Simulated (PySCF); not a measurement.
## Po (polonium, neutral) across methods

[Xe] 4f14 5d10 6s1 6p5, 6s spin antiparallel (an excited configuration). Computed with PySCF 2.14 in aug-cc-pVTZ-PP with ECP60MDF (6s5p4d2f, 55 functions), with scalar relativity through the core potential.

| method | E (hartree) | mean ε 6s β (eV) | mean ε 6p β (eV) | mean ε 6p α (eV) | Σ⟨r²⟩ (bohr²) | ⟨S²⟩ |
| --- | --- | --- | --- | --- | --- | --- |
| BHandHLYP | -237.2148 | -21.148 | -8.318 | -7.687 | 72.05 | 1.007 |
| PBE | -237.3732 | -17.851 | -6.215 | -6.325 | 71.51 | 1.003 |
| PBEsol | -237.1392 | -17.935 | -6.222 | -6.351 | 71.29 | 1.003 |
| UHF | -236.21003 | -23.905 | -10.079 | -8.502 | 73.53 | 1.030 |
| PBE0 | -237.3380 | -19.581 | -7.352 | -7.114 | 71.51 | 1.005 |
| r2SCAN | -237.4450 | -18.475 | -6.556 | -6.539 | 71.27 | 1.008 |
| BP86 | -237.5106 | -17.991 | -6.332 | -6.446 | 71.30 | 1.003 |
| LDA | -237.0470 | -18.165 | -6.341 | -6.475 | 71.30 | 1.001 |

Question: Estimate the same row for PW91.

Answer: E (hartree) = -237.4638; mean ε 6s β (eV) = -17.916; mean ε 6p β (eV) = -6.261; mean ε 6p α (eV) = -6.377; Σ⟨r²⟩ (bohr²) = 71.47; ⟨S²⟩ = 1.003.

Energies and moments cover only the electrons outside the core potential. Spin-orbit coupling, absent here, splits the open shell strongly. With the s spin flipped the determinant is a mixture of two multiplicities, not a spectroscopic state.
